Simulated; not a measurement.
CH10BNSi2 can be A, `C[SiH]([SiH3])BN`, or B, `CN([SiH3])B[SiH3]`.

Computed with an electronic-structure code on PBE0-D4/def2-TZVP structures; ΔE is electronic, products minus reactants. CCSD(T)/CBS is the MP2 limit (def2-TZVPP, def2-QZVPP) plus CCSD(T) − MP2 in def2-TZVPP, frozen cores. Functionals use def2-TZVPP. B3LYP here is the variant with VWN-RPA as its local correlation; programs differ in this. Each species was taken in one conformer, which may not be the lowest.

Q: Which isomer does CCSD(T)/CBS put lower? Give the gap. (Estimate.)

A: Computed: A, by 41.2 kJ/mol.

Q: Give E(B) − E(A) in kJ/mol with HF/def2-TZVPP, PBE0-D4, B2PLYP, ωB97M-V, B3LYP-D4, PBE-D4, CCSD(T)/def2-TZVPP. (An estimate is asked.)

A: The calculation gave: HF/def2-TZVPP 28.8, PBE0-D4 56.8, B2PLYP 41.7, ωB97M-V 41.1, B3LYP-D4 41.8, PBE-D4 60.3, CCSD(T)/def2-TZVPP 38.8. None reverses the order clearly.

Largest T1 diagnostic: 0.013.

In def2-TZVPP, CCSD(T) changes the Hartree–Fock value by +10.0 kJ/mol (the triples alone add +0.7 kJ/mol) and MP2 changes it by +7.5 kJ/mol. The D4 term adds −5.6 kJ/mol with B3LYP and −2.6 kJ/mol with PBE0; it sums over pairs of atoms, weighted by their polarisabilities, and B3LYP, whose exchange is more repulsive, gets the larger term.

Wall times of runs on species here (15 atoms): PBE-D4/def2-TZVPP single point (2 runs), 1.4 to 3.2 s each; CCSD(T)/def2-TZVPP single point (2 runs), 3.8 to 16 min each. They ran on 4 threads of AMD EPYC 9R45 or Arm Neoverse V2. The hosts were shared with other jobs. The program was a development build.
